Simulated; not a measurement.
Reaction (ligand exchange at a Ge–C bond): `[NH2][GeH2][CH2]Cl` + `N[SiH](O)Cl` → `[NH2][GeH2][O][SiH](N)Cl` + `CCl`

Computed with an electronic-structure code on PBE0-D4/def2-TZVP structures; ΔE is electronic, products minus reactants. CCSD(T)/CBS is the MP2 limit (def2-TZVPP, def2-QZVPP) plus CCSD(T) − MP2 in def2-TZVPP, frozen cores. This one scheme is used for every species. Functionals use def2-TZVPP. B3LYP here is the variant with VWN-RPA as its local correlation; programs differ in this. For Ge outer-core shells are correlated without core-valence functions, which leaves a few kJ/mol of doubt a bond. Scalar relativity is left out up to krypton. Each species was taken in one conformer, which may not be the lowest.

Task: Is it downhill or uphill in electronic energy at CCSD(T)/CBS, and by how much? (Estimate.)

Result: The calculation gave: Downhill: ΔE = -76.3 kJ/mol.

Task: What do these levels give: r2SCAN-D4, B3LYP-D4, ωB97X-V, ωB97M-V, B2PLYP, PBE0, B3LYP, HF/def2-TZVPP, SCS-MP2/def2-TZVPP, CCSD/def2-TZVPP, HF/CBS(def2), MP2/CBS(def2)? (Estimate.)

Result: the program gave: r2SCAN-D4 -79.7, B3LYP-D4 -83.6, ωB97X-V -81.6, ωB97M-V -79.2, B2PLYP -79.9, PBE0 -70.8, B3LYP -76.7, HF/def2-TZVPP -92.3, SCS-MP2/def2-TZVPP -83.3, CCSD/def2-TZVPP -80.5, HF/CBS(def2) -93.3, MP2/CBS(def2) -75.7 kJ/mol.

Largest T1 diagnostic among the species: 0.011.

From PBE to PBE0 (25 % exact exchange), in def2-TZVPP and without D4, ΔE moves by −3.0 kJ/mol. The D4 term adds −6.9 kJ/mol with B3LYP and −4.4 kJ/mol with PBE0; it sums over pairs of atoms, weighted by their polarisabilities, and B3LYP, whose exchange is more repulsive, gets the larger term. In def2-TZVPP, CCSD(T) changes the Hartree–Fock value by +12.2 kJ/mol (the triples alone add +0.4 kJ/mol) and MP2 changes it by +12.8 kJ/mol.

Wall times of runs on species here (5 to 13 atoms): PBE0-D4/def2-TZVPP single point (4 runs), 1.3 to 7.5 s each on 2 to 4 threads, plus one NVIDIA H100 GPU for one of the runs; wB97X-V/def2-TZVPP single point (4 runs), 3.8 to 11 s each on 2 to 4 threads, plus one NVIDIA H100 GPU for one of the runs; CCSD(T)/def2-QZVPP single point, 28 s on 2 threads; PBE0-D4/def2-TZVP vibrational analysis (2 runs), 16 s to 2.2 min each on 2 threads. They ran on AMD EPYC 7R13 or Arm Neoverse V1 (where recorded). Some hosts and some GPUs were shared, and the program was a development build.
